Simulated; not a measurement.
Results of a calculation; reference values are marked as such.
Problem. The americium ion Am8+ is in [Rn] 5f1. Code: a radial shooting solver on a logarithmic mesh with Libxc functionals. Model: scalar-relativistic Kohn-Sham, PBE, spin-polarised, spherical densities, finite nucleus; Fermi nuclear charge, rms radius of each element as measured or else 0.836 A^(1/3) + 0.57 fm. Open shells are filled with parallel spins first. One electron is removed from 5f, 6p, 6s, 5d in turn, with full relaxation. Which removal costs least, and what does each cost?

Solution. 5f 126.83 eV; 6p 130.33 eV; 6s 166.75 eV; 5d 245.15 eV. The 5f electron leaves first.

Run times: 5 timed runs behind this took 0.38 to 0.4 s of wall time each (median 0.39 s), on one thread (processor not recorded).
